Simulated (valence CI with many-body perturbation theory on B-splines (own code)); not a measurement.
# Rf33+: what the settings do

Calculated by configuration interaction combined with many-body perturbation theory (CI+MBPT): three valence electrons over a frozen Dirac-Fock core [Xe] 4f14, a basis of 6 s, 6 p, 5 d, 5 f, 1 g functions for each j, with the one-electron correlation potential Σ1 (screened to all orders), the two-electron term Σ2, the three-electron term Σ3, Breit, model QED; selected single and double excitations, second order for the rest, scaled by the run's own slope (own B-spline code, finite nucleus).

No measured spectrum was set against this ion. As an estimate, large intervals hold to a few tenths of a per cent, small ones and those within an open d or f shell to about a per cent. Only levels of the ground parity were solved; by the run's estimate the other parity begins above the list, which can be wrong where configurations are misplaced.

The reference run has the lowest level (5d3/2^3) J=3/2 and an ionisation energy of 1074.80 eV. Its largest variational space holds 2288 state functions.

Levels are named by their leading jj configuration (3d3/2^4 stands for four electrons in 3d with j = 3/2), which in mixed levels can hold well under half, so a name can repeat and another be missing. Letters in brackets count levels of one name in rising energy.

Changed runs:
A. cutoff of virtual states (hartree) 21632 → 2160
B. screening of Σ1 on → off
C. three-electron term on → off
D. logarithmic knot step 0.27 → 0.8 (bad on purpose)

Excitation energies of the reference run in cm⁻¹, and shifts in cm⁻¹:

```tsv
Level	Reference	A	B	C	D
(5d3/2^2 5d5/2) J=5/2 [a]	183031	-31	+499	-76	+2523
(5d3/2^2 5d5/2) J=3/2	195321	-30	+493	-237	+2518
(5d3/2^2 5d5/2) J=7/2	207721	-31	+503	+102	+2578
(5d3/2^2 5d5/2) J=1/2	207930	-31	+495	-202	+2543
(5d3/2^2 5d5/2) J=9/2	207979	-30	+499	-35	+2561
(5d3/2^2 5d5/2) J=5/2 [b]	260543	-31	+504	+307	+2676
(5d3/2 5d5/2^2) J=7/2 [a]	386868	-61	+992	-46	+5071
(5d3/2 5d5/2^2) J=9/2	399041	-61	+998	-94	+5116
(5d3/2 5d5/2^2) J=3/2 [a]	407760	-61	+991	+86	+5116
(5d3/2 5d5/2^2) J=1/2	414491	-61	+992	-124	+5123
(5d3/2 5d5/2^2) J=5/2 [a]	415913	-61	+984	+285	+5075
(5d3/2 5d5/2^2) J=11/2	420984	-61	+997	+13	+5134
Ionisation energy (eV)	1074.80	-0.019	+0.32	+0.0051	+0.19
```

Run times: 5 timed runs behind this took 29 to 53 s of wall time each (median 52 s), on one thread of Intel Xeon Platinum 8488C (Sapphire Rapids). The hosts were shared with other jobs, which can slow a run.
